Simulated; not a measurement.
Relaxation path of [HfCl2(OSiH3)]+ (multiplicity 3). Method: PBE0/def2-TZVP with def2 ECPs, unrestricted.

SMILES: [Cl][Hf+]([Cl])[O][SiH3]
```xyz
8

Hf     0.9727     0.0174     1.4928
Cl     0.3322    -0.7896     3.4701
Cl     1.3075     2.1709     1.8862
O     -0.3616    -0.1016     0.1429
Si    -0.5491    -0.2983    -1.4811
H     -0.0817     0.9802    -2.0433
H     -1.9695    -0.5810    -1.6420
H      0.3495    -1.3979    -1.8255
```
Charge +1, spin multiplicity 3.

Energy above the end point at the optimiser's evaluations (trial steps that it rejected included):

```tsv
evaluation	kcal/mol
1	21.67
3	5.66
4	2.78
6	0.55
7	0.15
9	0.05
10	0.06
12	0.02
13	0.01
15	0.00
16	0.00
18	0.00
```

Distances along the way (Å):

```tsv
evaluation	Hf1–Si5
1	3.36
4	3.65
7	3.67
11	3.68
14	3.68
18	3.68
```

Outcome: it keeps the bonds as drawn (the Hf–O–Si unit straightens and the non-bonded Hf1–Si5 distance grows), and the Hf centre is trigonal planar; minimum (Cs). Spin–orbit coupling is left out, which matters for heavy atoms. At this level the state lies 79.4 kcal/mol above the end found at multiplicity 1. <S²> = 2.01.
